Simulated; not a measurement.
Reaction (ligand exchange at a Ge–C bond): `C/[C]([GeH3])=C\F` + `CO[SiH2]S` → `CO[SiH2][S][GeH3]` + `C/C=C\F`

Program: an electronic-structure code. Geometries: PBE0-D4/def2-TZVP. ΔE: electronic, gas phase. CCSD(T)/CBS is the MP2 limit (def2-TZVPP, def2-QZVPP) plus CCSD(T) − MP2 in def2-TZVPP, frozen cores. This one scheme is used for every species. Double bonds are as drawn, so ΔE can hold a change between cis and trans. DFT in def2-TZVPP. B3LYP here is the variant with VWN-RPA as its local correlation; programs differ in this. For Ge outer-core shells are correlated without core-valence functions, which leaves a few kJ/mol of doubt a bond. Scalar relativity is left out up to krypton. Each species was taken in one conformer, which may not be the lowest.

```
             level  ΔE (kJ/mol)  difference from CCSD(T)/CBS
            PBE-D4        -63.8                         -3.2
         r2SCAN-D4        -64.8                         -4.2
           PBE0-D4        -66.3                         -5.7
          B3LYP-D4        -65.8                         -5.2
           ωB97X-V        -62.8                         -2.2
           ωB97M-V        -63.8                         -3.2
            B2PLYP        -61.7                         -1.1
               PBE        -61.8                         -1.2
            r2SCAN        -64.2                         -3.6
              PBE0        -64.4                         -3.8
             B3LYP        -62.4                         -1.8
     HF/def2-TZVPP        -68.7                         -8.1
    MP2/def2-TZVPP        -59.8                          0.8
SCS-MP2/def2-TZVPP        -59.7                          0.9
   CCSD/def2-TZVPP        -59.1                          1.5
CCSD(T)/def2-TZVPP        -58.5                          2.1
     HF/def2-QZVPP        -68.8                         -8.2
    MP2/def2-QZVPP        -61.1                         -0.5
SCS-MP2/def2-QZVPP        -61.0                         -0.4
      HF/CBS(def2)        -68.8                         -8.2
     MP2/CBS(def2)        -62.0                         -1.4
    CCSD/CBS(def2)        -61.2                         -0.6
       CCSD(T)/CBS        -60.6                            0
```

Largest T1 diagnostic among the species: 0.012.

In def2-TZVPP, CCSD(T) changes the Hartree–Fock value by +10.2 kJ/mol (the triples alone add +0.6 kJ/mol) and MP2 changes it by +8.9 kJ/mol. The D4 term adds −3.4 kJ/mol with B3LYP and −1.9 kJ/mol with PBE0; it sums over pairs of atoms, weighted by their polarisabilities, and B3LYP, whose exchange is more repulsive, gets the larger term.

CCSD(T)/CBS has its own doubt, a few kJ/mol and more with outer-core shells, so smaller differences from it don't rank the levels.

Wall-clock times of runs on species here (9 to 13 atoms): PBE0-D4/def2-TZVPP single point (4 runs), 2.4 to 4 s each on 2 to 4 threads, plus one NVIDIA H100 GPU for one of the runs; B3LYP-D4/def2-TZVPP single point (4 runs), 3.1 to 6.5 s each on 2 to 4 threads, plus one NVIDIA H100 GPU for one of the runs; wB97X-V/def2-TZVPP single point (4 runs), 3.1 to 11 s each on 2 to 4 threads, plus one NVIDIA H100 GPU for one of the runs; CCSD(T)/def2-QZVPP single point, 14 s on one NVIDIA H100 GPU, with 2 threads; PBE0-D4/def2-TZVP relaxation (4 runs), 9 to 83 s each on 2 to 4 threads, plus one NVIDIA H100 GPU for 2 of the runs; PBE0-D4/def2-TZVP vibrational analysis, 42 s on one NVIDIA H100 GPU, with 2 threads. They ran on AMD EPYC 7R13 or Arm Neoverse V1 (where recorded). Some hosts and some GPUs were shared, and the program was a development build.
